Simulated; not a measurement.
Consider the cleavage of the Si–Sn bond: `ClC[SiH2][SnH3]` + PH₃ → `P[SiH2]CCl` + `[SnH4]`.

Program: an electronic-structure code. Geometries: PBE0-D4/def2-TZVP. ΔE: electronic, gas phase. CCSD(T)/CBS adds triple-zeta CCSD(T) − MP2 to the extrapolated MP2 energy (def2 sets, frozen cores). This one scheme is used for every species. DFT in def2-TZVPP. Elements past krypton have def2 core potentials. For Sn outer-core shells are correlated without core-valence functions, which leaves a few kJ/mol of doubt a bond. Each species was taken in one conformer, which may not be the lowest.

`ClC[SiH2][SnH3]`:

Z-matrix (Å, degrees):
```
C
Si 1 1.891
Cl 1 1.786 2 109.4
H 1 1.090 2 111.8 3 -118.9
H 1 1.090 2 112.0 3 119.0
Sn 2 2.562 1 109.5 3 54.4
H 2 1.491 1 108.1 3 175.6
H 2 1.486 1 108.6 3 -66.8
H 6 1.708 2 109.6 1 40.8
H 6 1.704 2 111.8 1 -79.9
H 6 1.709 2 110.4 1 159.7
```

PH₃:

```xyz
4

P     0.470    0.076    0.332
H    -0.028    1.075   -0.545
H    -0.816   -0.207    0.863
H     0.374   -0.944   -0.650
```

`P[SiH2]CCl`:

Cartesian coordinates in Å:
```
P -1.004 0.163 -1.929
Si 0.105 0.902 -0.120
C 0.611 -0.452 1.095
Cl -0.830 -1.285 1.739
H -1.830 -0.704 -1.163
H -0.043 -0.848 -2.205
H -0.751 1.882 0.597
H 1.348 1.581 -0.582
H 1.242 -1.205 0.621
H 1.153 -0.034 1.945
```

`[SnH4]`:

```xyz
5

Sn    0.000    0.000    0.000
H    -0.880    0.211    1.444
H    -0.880   -1.004   -1.059
H     1.503   -0.723    0.351
H     0.257    1.515   -0.735
```

```
          species  ωB97M-V energy (Eh)
`ClC[SiH2][SnH3]`          -1006.19819
              PH₃           -343.11573
     `P[SiH2]CCl`          -1132.71371
         `[SnH4]`           -216.59851
```

Task: Work out ΔE.

Result: ΔE = (-1132.71371) + (-216.59851) − (-1006.19819) − (-343.11573) = 0.00170 Eh = +1.1 kcal/mol. CCSD(T)/CBS gives +2.4 kcal/mol.

Largest T1 diagnostic among the species: 0.013.

Leaving LDA and LC-ωPBE aside and taking each functional with its dispersion term where it has one, the values, not all of them listed here, spread over 3.5 kcal/mol, from B97M-V to BHLYP-D4.

Wall times of runs on species here (4 to 11 atoms): PBE0-D4/def2-TZVPP single point (4 runs), 0.6 to 5 s each; BHLYP-D4/def2-TZVPP single point (4 runs), 0.65 to 6.5 s each; wB97M-V/def2-TZVPP single point (4 runs), 2.8 to 20 s each; B97M-V/def2-TZVPP single point (4 runs), 2.1 to 17 s each; CCSD(T)/def2-TZVPP single point (4 runs), 1 s to 7 min each; PBE0-D4/def2-TZVP vibrational analysis (4 runs), 8.5 s to 4.1 min each. They ran on 2 to 4 threads of various AMD EPYC and Arm Neoverse processors (where recorded). Some hosts were shared, so the times are rough. The program was a development build.
